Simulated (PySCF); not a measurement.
Compound: VI2(OMe)2, C2H6I2O2V (doublet state).
Bonds: V1–I2, V1–I3, V1–O4, V1–O9, O4–C5, O9–C10. Hydrogens: H6, H7, H8 on C5; H11, H12, H13 on C10.

Computed by this run: PBE0-D3(BJ)/def2-SVP geometry optimisation, gas phase, def2 core potentials past Kr (PySCF); unrestricted, density fitting, grid level 1; the optimiser is geomeTRIC in internal coordinates, started from a GFN2-xTB structure with every atom displaced at random (about 0.03 Å).

Step 16: E = -48140.0825 eV
```
atom  x, y, z in Å  |  force x, y, z in eV/Å
V1      0.1968   -0.0154    0.1800   -0.056  -0.132  -0.036
I2      0.1893    0.0742    2.7230    0.029  -0.011  -0.009
I3      2.6391   -0.2129   -0.4972    0.028   0.006   0.036
O4     -0.4169    1.4655   -0.4042   -0.097  -0.094  -0.082
C5     -0.1553    2.8353   -0.3275    0.135   0.111   0.097
H6     -0.2133    3.1808    0.7188   -0.024  -0.018  -0.022
H7     -0.8996    3.3763   -0.9297   -0.038   0.012  -0.027
H8      0.8542    3.0578   -0.7132   -0.024  -0.020  -0.014
O9     -0.6016   -1.4426   -0.3428    0.034   0.241   0.033
C10    -0.4224   -2.8152   -0.1359   -0.017  -0.109   0.001
H11     0.5733   -3.1305   -0.4890    0.003  -0.010   0.001
H12    -1.1956   -3.3670   -0.6939    0.008   0.037  -0.022
H13    -0.5175   -3.0585    0.9340    0.021  -0.012   0.046
```

Step 17: E = -48140.0857 eV
```
atom  x, y, z in Å  |  force x, y, z in eV/Å
V1      0.1829   -0.0034    0.1727    0.012   0.041  -0.029
I2      0.1907    0.1230    2.7130    0.008  -0.010   0.011
I3      2.6352   -0.1482   -0.4897    0.010   0.003   0.020
O4     -0.4718    1.4527   -0.4425    0.010  -0.073   0.005
C5     -0.1496    2.8107   -0.3235    0.020   0.101   0.013
H6     -0.1982    3.1286    0.7313   -0.013  -0.004  -0.004
H7     -0.8717    3.3977   -0.9119   -0.003  -0.001  -0.002
H8      0.8674    3.0015   -0.7041   -0.004  -0.006  -0.012
O9     -0.5898   -1.4393   -0.3333   -0.032  -0.037  -0.001
C10    -0.4200   -2.8167   -0.1341   -0.037  -0.044   0.003
H11     0.5692   -3.1405   -0.4973    0.003   0.015   0.002
H12    -1.2035   -3.3507   -0.6938    0.008  -0.001  -0.008
H13    -0.5104   -3.0674    0.9356    0.016   0.016   0.001
```

Task: Estimate the geometry and energy of step 18. (The exact step hangs on the optimiser's Hessian estimate; all steps are aligned on step 17, rigid shifts and turns removed.)

Result: E = -48140.0870 eV, largest force 0.130 eV/Å
```
atom  x, y, z in Å  |  force x, y, z in eV/Å
V1      0.1988   -0.0096    0.1827    0.050   0.120  -0.009
I2      0.2163    0.0726    2.7256   -0.002   0.002   0.005
I3      2.6545   -0.1764   -0.4665   -0.005   0.006   0.010
O4     -0.4421    1.4551   -0.4244    0.008  -0.025   0.004
C5     -0.1566    2.8242   -0.3313   -0.023   0.017  -0.010
H6     -0.2166    3.1597    0.7168    0.005  -0.002   0.008
H7     -0.8954    3.3794   -0.9309    0.013  -0.009   0.009
H8      0.8537    3.0342   -0.7183    0.010  -0.007   0.001
O9     -0.5876   -1.4333   -0.3313   -0.054  -0.108  -0.016
C10    -0.4274   -2.8137   -0.1363    0.002   0.005   0.016
H11     0.5619   -3.1388   -0.4978   -0.003  -0.001  -0.005
H12    -1.2119   -3.3417   -0.7002    0.003  -0.001   0.005
H13    -0.5169   -3.0638    0.9341   -0.004   0.004  -0.020
```

The energy changes by -0.0013 eV. The first-order estimate −F·Δx gives -0.0025 eV and the mean of the old and new forces, exact on a quadratic surface, -0.0007 eV. The step makes an angle of 82° with the force vector and moves no atom by more than 0.058 Å.

The cost below is that of the whole optimisation. On one thread of an Arm Neoverse V1, no GPU, shared host with 32 logical CPUs at a one-minute load of 26, this took 18 min of wall time and 0.95 GiB of memory at its peak.
